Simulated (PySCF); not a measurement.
Intended: CH₃Cl₃Si, charge +1, doublet, at a GFN2-xTB geometry (a state made from the parent by changing its charge; the spin is typed, not shown lowest), MP2/STO-3G run with PySCF.

Input for PySCF:
```python
from pyscf import gto, scf, mp

mol = gto.Mole()
mol.atom = '''
C    -2.00424668   -0.41392756    0.05397322
Si   -0,02869839   -0.00592694    0.00077283
Cl    0.61613008   -1.24640386   -1.42202929
Cl   -0.01476030    1.93265254   -0.46898025
Cl    0.54014561   -0.45049691    1.86026918
H    -2.11676567   -1.46265474    0.30566865
H    -2.45099666    0.22153514    0.81057179
H    -2.41074186   -0.20011778   -0.92831332
'''
mol.basis = 'sto-3g'
mol.charge = 1
mol.spin = 1
mol.verbose = 3
mol.build()

mf = scf.UHF(mol)
mf.kernel()

pt = mp.MP2(mf)
pt.kernel()
print('E(MP2) = %.10f' % pt.e_tot)
mf.analyze()
```

It wrote (shortened):

```
MO #28  energy= -0.592923234071512 | -0.589736319003852 occ= 1 | 1
MO #29  energy= -0.52680691846516  | -0.575099577725677 occ= 1 | 1
MO #30  energy= -0.512714614547638 | -0.569394171835278 occ= 1 | 1
MO #31  energy= -0.485841937023453 | -0.557750377868789 occ= 1 | 1
MO #32  energy= -0.457779123951937 | -0.423880658587148 occ= 1 | 1
MO #33  energy= -0.455962888014481 | -0.423456544344688 occ= 1 | 1
MO #34  energy= -0.387172669087657 | -0.375184837246654 occ= 1 | 1
MO #35  energy= -0.32827530417383  | -0.331078983002855 occ= 1 | 1
MO #36  energy= -0.310450103129253 | -0.324736452882499 occ= 1 | 1
MO #37  energy= -0.291107083355902 | -0.0758846356569524 occ= 1 | 0
MO #38  energy= -0.101194462019877 | -0.0745878486125944 occ= 0 | 0
MO #39  energy= -0.096986845266455 | -0.0120254836430107 occ= 0 | 0
MO #40  energy= -0.0918218236193973 | 0.0439154326671064 occ= 0 | 0
MO #41  energy= -0.0685743555416027 | 0.212013720804056  occ= 0 | 0
MO #42  energy= 0.647897975498356  | 0.678914289768708  occ= 0 | 0
MO #43  energy= 0.653610981126793  | 0.68394096987195   occ= 0 | 0
MO #44  energy= 0.658941258999222  | 0.687857743204884  occ= 0 | 0

To work with the spin densities directly, `use mulliken_meta_spin()` only printing them here.

 ** Mulliken spin pop alpha/beta on meta-lowdin orthogonal AOs **
 ** Mulliken Spin Density (per atom)  **
spin density of  0 C =      0.94730
spin density of  1 Si =      1.00000
spin density of  2 Cl =     -0.88127
spin density of  3 Cl =      0.98978
spin density of  4 Cl =     -0.98714
spin density of  5 H =     -0.02059
spin density of  6 H =     -0.02696
spin density of  7 H =     -0.02111
 ** Mulliken pop alpha/beta on meta-lowdin orthogonal AOs **
 ** Mulliken atomic charges   ( Nelec_alpha | Nelec_beta ) **
charge of  0C =     -0.07009  (     3.50869      2.56139 )
charge of  1Si =      1.00000  (     7.00000      6.00000 )
charge of  2Cl =     -0.11313  (     8.11593      8.99720 )
charge of  3Cl =     -0.00797  (     8.99888      8.00910 )
charge of  4Cl =      0.01691  (     7.99797      8.98512 )
charge of  5H =      0.05726  (     0.46108      0.48166 )
charge of  6H =      0.06589  (     0.45358      0.48054 )
charge of  7H =      0.05114  (     0.46388      0.48499 )

WARN: System has nonzero charge 1; the dipole moment is origin-dependent.
Location of origin: [0. 0. 0.]

Dipole moment(X, Y, Z, Debye): -1.74741, 13784424.21426,  1.09403
```

### Question
Why isn't this the intended calculation, and what should change?

### Answer
A coordinate of atom 2 has a decimal comma. The run doesn't converge: `SCF not converged.`. Mend: use a decimal point.
```diff
-Si   -0,02869839   -0.00592694    0.00077283
+    Si   -0.02869839   -0.00592694    0.00077283
```
The mended run converges to -1688.41851 Eh.
